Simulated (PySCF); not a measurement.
**Atomic charges against the basis set**

Species: C₂H₅BF₂N₂.
Structure used (PBE0-D3(BJ)/def2-SVP), in Å, numbered top down from 1:
```xyz
12
C2H5BF2N2 angstrom
N      3.3542   -0.2345   -0.4132
C      2.2489   -0.3739   -0.1056
C      0.8232   -0.4991    0.2396
F      0.7052   -0.4616    1.6102
F      0.4055   -1.7615   -0.1163
B     -0.1327    0.6153   -0.4369
N     -1.5854    0.1893    0.1254
H     -0.1606    0.5143   -1.6490
H      0.1092    1.7342   -0.0248
H     -2.3193    0.8126   -0.2098
H     -1.8087   -0.7661   -0.1638
H     -1.5832    0.2073    1.1482
```

PBE0 throughout (PySCF), one geometry, spherical d and f functions. One conformer (not necessarily the lowest) at the PBE0-D3(BJ)/def2-SVP geometry, without solvent, vibrations or thermal averaging. Atoms taken as equivalent share a column and are averaged. The first 7 of 8 kinds of atom are listed.

Mulliken charges (e):

```csv
basis,functions,N1,C2,C3,F4/F5,B6,N7,H8/H9
STO-3G,40,-0.200,+0.048,+0.117,-0.128,+0.048,-0.416,-0.081
6-31G,73,-0.274,+0.126,+0.459,-0.337,+0.140,-0.889,-0.031
pcSseg-0,73,-0.365,+0.068,+0.487,-0.359,+0.145,-0.838,+0.044
6-31G*,108,-0.356,+0.169,+0.638,-0.355,-0.033,-0.888,-0.020
cc-pVDZ,123,-0.127,-0.016,+0.322,-0.222,-0.171,+0.075,-0.038
def2-SVP,123,-0.020,-0.127,+0.351,-0.249,-0.138,-0.013,-0.034
aug-cc-pVDZ,206,-0.211,-0.377,+1.364,-0.527,-1.076,-0.098,+0.578
"6-311+G(2d,p)",219,-0.292,+0.349,+0.214,-0.288,-0.083,-0.629,+0.013
def2-TZVP,247,+0.001,-0.255,+0.457,-0.197,-0.312,-0.419,+0.012
cc-pVTZ,280,-0.062,-0.114,+0.394,-0.206,-0.356,-0.008,+0.023
IGLO-III,295,-0.281,+0.105,+0.338,-0.235,-0.013,-0.592,-0.028
pcSseg-2,322,-0.135,+0.013,+0.410,-0.288,-0.002,-0.216,-0.044
```

IAO charges (e):

```json
{"basis": "STO-3G", "functions": "40", "N1": "-0.162", "C2": "+0.045", "C3": "+0.166", "F4/F5": "-0.149", "B6": "-0.188", "N7": "-0.364", "H8/H9": "-0.018"}
{"basis": "6-31G", "functions": "73", "N1": "-0.194", "C2": "+0.117", "C3": "+0.383", "F4/F5": "-0.292", "B6": "-0.217", "N7": "-0.440", "H8/H9": "0.000"}
{"basis": "pcSseg-0", "functions": "73", "N1": "-0.193", "C2": "+0.117", "C3": "+0.375", "F4/F5": "-0.286", "B6": "-0.227", "N7": "-0.411", "H8/H9": "0.000"}
{"basis": "6-31G*", "functions": "108", "N1": "-0.209", "C2": "+0.123", "C3": "+0.424", "F4/F5": "-0.302", "B6": "-0.207", "N7": "-0.423", "H8/H9": "-0.008"}
{"basis": "cc-pVDZ", "functions": "123", "N1": "-0.200", "C2": "+0.117", "C3": "+0.423", "F4/F5": "-0.302", "B6": "-0.225", "N7": "-0.416", "H8/H9": "-0.003"}
{"basis": "def2-SVP", "functions": "123", "N1": "-0.197", "C2": "+0.118", "C3": "+0.421", "F4/F5": "-0.304", "B6": "-0.220", "N7": "-0.407", "H8/H9": "-0.006"}
{"basis": "aug-cc-pVDZ", "functions": "206", "N1": "-0.207", "C2": "+0.130", "C3": "+0.429", "F4/F5": "-0.311", "B6": "-0.226", "N7": "-0.433", "H8/H9": "0.000"}
{"basis": "6-311+G(2d,p)", "functions": "219", "N1": "-0.209", "C2": "+0.132", "C3": "+0.426", "F4/F5": "-0.311", "B6": "-0.223", "N7": "-0.438", "H8/H9": "+0.001"}
{"basis": "def2-TZVP", "functions": "247", "N1": "-0.208", "C2": "+0.130", "C3": "+0.434", "F4/F5": "-0.312", "B6": "-0.223", "N7": "-0.438", "H8/H9": "0.000"}
{"basis": "cc-pVTZ", "functions": "280", "N1": "-0.207", "C2": "+0.128", "C3": "+0.433", "F4/F5": "-0.310", "B6": "-0.224", "N7": "-0.438", "H8/H9": "-0.001"}
{"basis": "IGLO-III", "functions": "295", "N1": "-0.209", "C2": "+0.131", "C3": "+0.430", "F4/F5": "-0.312", "B6": "-0.223", "N7": "-0.440", "H8/H9": "0.000"}
{"basis": "pcSseg-2", "functions": "322", "N1": "-0.208", "C2": "+0.130", "C3": "+0.433", "F4/F5": "-0.312", "B6": "-0.223", "N7": "-0.439", "H8/H9": "0.000"}
```

Question: Which scheme is steadiest as the basis changes?

Answer: Largest range over the bases for any column: IAO 0.27 e, Mulliken 1.25 e. IAO charges move least and Mulliken charges most, counted in e. Without the minimal STO-3G basis the ranges are IAO 0.06, Mulliken 1.22 e.

Question: How much do the charges still move between the two largest bases, IGLO-III and pcSseg-2?

Answer: At most, over all atoms: Mulliken 0.375 e, IAO 0.003 e.

Question: What do the same runs give for the total energy, the frontier levels and the dipole moment?

Answer: 
| basis | energy (Eh) | HOMO (eV) | LUMO (eV) | μ (D) |
| --- | --- | --- | --- | --- |
| STO-3G | -407.2514 | -4.44 | 4.36 | 8.54 |
| 6-31G | -412.6991 | -8.57 | 0.35 | 8.09 |
| pcSseg-0 | -411.8695 | -8.85 | 0.08 | 8.19 |
| 6-31G* | -412.7983 | -8.38 | 0.49 | 8.09 |
| cc-pVDZ | -412.8361 | -8.50 | 0.08 | 7.97 |
| def2-SVP | -412.5011 | -8.62 | 0.07 | 8.03 |
| aug-cc-pVDZ | -412.8694 | -8.83 | -1.15 | 7.97 |
| 6-311+G(2d,p) | -412.9448 | -8.88 | -1.05 | 8.03 |
| def2-TZVP | -412.9821 | -8.80 | -0.51 | 8.04 |
| cc-pVTZ | -412.9651 | -8.74 | -0.40 | 7.99 |
| IGLO-III | -412.9905 | -8.85 | -0.77 | 8.01 |
| pcSseg-2 | -412.9811 | -8.85 | -0.81 | 8.04 |

The dipole is fixed by the density alone, so its range of 0.57 D shows that the density itself changes with the basis, not only its division among atoms.

Time and hardware: 12 timed runs behind this (inputs of 12 atoms) took 2.2 to 35 s of wall time each (median 12 s), on one thread of Intel Xeon 6975P-C. Of these: PBE0/STO-3G NMR shielding, 2.2 s; PBE0/6-31G NMR shielding, 4.5 s; PBE0/def2-SVP NMR shielding, 7.5 s; PBE0/6-311+G(2d,p) NMR shielding, 17 s; PBE0/cc-pVTZ NMR shielding, 26 s; PBE0/pcSseg-2 NMR shielding, 35 s. The times give a sense of scale, and aren't a controlled comparison. The hosts were shared with other jobs, which can slow a run.
